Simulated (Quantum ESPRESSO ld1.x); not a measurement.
Charge is removed step by step from the 7s1/2 level of neutral thorium, starting from [Rn] 6d2 7s2. Calculated with ld1.x of Quantum ESPRESSO 7.5: Dirac Kohn-Sham, PBEsol, spin-unpolarised, spherical densities, point nucleus; open shells fill j = l - 1/2 first.

removed (e)	E - E(0) (eV)	eigenvalue (eV)	E minus straight line (eV)
0	0.000	-4.365	0.000
0.125	0.583	-4.965	-0.272
0.25	1.242	-5.575	-0.469
0.375	1.977	-6.194	-0.589
0.5	2.791	-6.821	-0.631
0.625	3.683	-7.457	-0.594
0.75	4.655	-8.099	-0.477
0.875	5.708	-8.749	-0.279
1	6.842	-9.404	0.000

Removing the whole electron costs 6.842 eV by Delta-SCF, against 4.365 eV from minus the eigenvalue at the starting occupation. Slater's transition state (half an electron removed) gives 6.821 eV. Integrating minus the eigenvalue over the occupation (Janak's theorem) gives 6.842 eV. The mean slope of the eigenvalue, de/dn, is 5.04 eV per electron.

Run times: 9 timed runs behind this needed 0.9 to 1.1 s of wall time each (median 1 s), on one thread of Intel Xeon at 2.6 GHz. The hosts were shared with other jobs.
